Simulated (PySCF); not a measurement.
C₂H₇SbTe, SMILES [CH3][Sb]([CH3])[TeH].

Coordinates come from a PBE-D3(BJ)/def2-SVP optimisation. The structure was generated by enumeration; whether it is a known compound was not checked. The def2 effective core potentials stand for the cores of Sb, Te; spin–orbit coupling is left out.

Level of theory: PBE-D3(BJ)/def2-SVP (PySCF).

Frequencies are harmonic and unscaled.

Estimate the vibrational spectrum. (The exact figures need the calculation; the answer reports its results.)


```
mode  ν (cm⁻¹)  IR (km/mol)  moving atoms (share of kinetic energy)
----  --------  -----------  --------------------------------------
1           55          0.2                          H 67 %, C 25 %
2          113          0.0                                  H 98 %
3          118          0.2                 C 54 %, H 26 %, Te 15 %
4          123          0.1                                  H 93 %
5          140          0.0                          H 59 %, C 34 %
6          174          0.9                 C 51 %, H 37 %, Sb 10 %
7          181          4.4                        Sb 53 %, Te 42 %
8          487         14.8                 C 73 %, H 17 %, Sb 10 %
9          488         18.1                 C 71 %, H 17 %, Sb 11 %
10         527          3.5                                  H 98 %
11         696          2.5                          H 87 %, C 12 %
12         726          0.7                          H 85 %, C 15 %
13         748         23.0                          H 83 %, C 16 %
14         802         25.9                          H 79 %, C 20 %
15        1157          0.2                          H 83 %, C 17 %
16        1171          1.9                          H 84 %, C 16 %
17        1373          8.7                                  H 95 %
18        1376          0.4                                  H 95 %
19        1383          4.3                                  H 95 %
20        1387         10.8                                  H 95 %
21        2056         40.5                                  H 99 %
22        2982          9.3                                  H 98 %
23        2983          5.2                                  H 98 %
24        3095          3.1                          H 90 %, C 10 %
25        3096          0.0                          H 90 %, C 10 %
26        3112          1.5                          H 90 %, C 10 %
27        3112          1.9                          H 90 %, C 10 %
```
